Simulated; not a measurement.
Tuning the range parameter of LC-ωPBE so that −HOMO meets the ionisation energy; basis def2-SVP. System: AlH2(OiPr) (C₃H₉AlO). The state is a singlet with charge 0. Geometry: r2SCAN-D4/def2-SVP. The ionised state is a doublet.

Geometry of the singlet:

```xyz
14

Al    0.3808    1.2673    1.9731
H     1.4555    1.6658    3.0627
H    -1.1209    1.7921    1.9830
O     0.9365    0.2101    0.7617
C     0.4840   -0.4550   -0.3970
C     0.0684    0.5535   -1.4620
C    -0.6410   -1.4241   -0.0528
H     1.3403   -1.0401   -0.7866
H    -0.8027    1.1379   -1.1180
H    -0.2078    0.0513   -2.4029
H     0.8944    1.2502   -1.6733
H    -0.3164   -2.1254    0.7315
H    -1.5239   -0.8729    0.3142
H    -0.9471   -2.0109   -0.9336
```

| ω (1/bohr) | HOMO (eV) | LUMO (eV) | vertical IE (eV) | HOMO + IE (eV) |
| --- | --- | --- | --- | --- |
| 0.1 | -7.70 | -0.20 | 9.29 | 1.59 |
| 0.15 | -8.33 | 0.30 | 9.41 | 1.08 |
| 0.2 | -8.87 | 0.66 | 9.57 | 0.70 |
| 0.3 | -9.75 | 1.08 | 9.90 | 0.15 |

(1) Where does the tuning condition hold?

Results:

(1) Not within the range that was run.

Run times: 8 timed runs behind this (inputs of 14 atoms) needed 1.7 to 8 s of wall time each (median 3.9 s), on 2 threads of AMD EPYC 7R13. Launch command: `dft run in.yaml --threads 2 --pin off --events-out ev --progress --plain --max-ram 22528MiB --backend cpu`. The hosts were shared, so the times are rough. The program was a development build.
